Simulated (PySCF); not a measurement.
**A series of derivatives of FC([SiH3])(Cl)C[SiH3]**

Parent skeleton `[F:1][C:2]([SiH3:3])([Cl:4])[CH2:5][SiH3:6]`; one hydrogen on atom 3 is replaced by X. Hydrogens on one atom are averaged.

Method: shieldings: GIAO PBE0/pcSseg-1, GFN2-xTB geometry, in PySCF 2.14.0 with density-fitted response routines (non-relativistic Hamiltonian, averaged over atoms made equivalent by symmetry, fast rotation or ring inversion, in vacuum, one conformer).

δ = σ(ref) − σ, references computed at the same level: 19F against CFCl3; TMS for 13C and 29Si and 1H; HCl for 35Cl.

(1) Give δ (ppm) for X = CHCl2, isopropenyl, F, allyl, CH2Cl, iPr.

(2) Which position responds most, and to which substituents?

## Answers

(1) 
```csv
X,SMILES,F1,C2,Si3,Cl4,C5,Si6,H(Si3),H(C5),H(Si6)
CHCl2,F[C@@](Cl)(C[SiH3])[SiH2]C(Cl)Cl,-133.6,118.8,-29.9,291.8,25.8,-83.1,4.42,1.60,4.13
isopropenyl,C=C(C)[SiH2][C@@](F)(Cl)C[SiH3],-133.3,122.0,-33.9,368.7,29.5,-77.1,4.66,1.92,3.91
F,F[SiH2][C@](F)(Cl)C[SiH3],-142.7,120.8,-4.3,369.9,28.3,-77.4,5.18,2.10,3.97
allyl,C=CC[SiH2][C@@](F)(Cl)C[SiH3],-140.9,120.0,-26.6,288.4,26.5,-83.7,4.22,1.57,4.10
CH2Cl,F[C@](Cl)(C[SiH3])[SiH2]CCl,-135.9,121.3,-38.8,350.0,29.5,-77.0,4.33,1.94,3.97
iPr,CC(C)[SiH2][C@@](F)(Cl)C[SiH3],-140.6,121.5,-20.5,282.4,27.6,-85.0,4.01,1.65,4.09
```

(2) Cl4: from 282.4 ppm with iPr to 369.9 ppm with F.

Unscaled 19F shifts against computed CFCl3 carry errors that often reach 10 to 50 ppm.

Cost: 6 timed runs behind this (PBE0/pcSseg-1 NMR shielding; inputs of 14 to 23 atoms) took 55 s to 2.2 min of wall time each (median 96 s), on one thread of Arm Neoverse N1 or Intel Xeon at 2.7 GHz. The hosts were shared with other jobs.
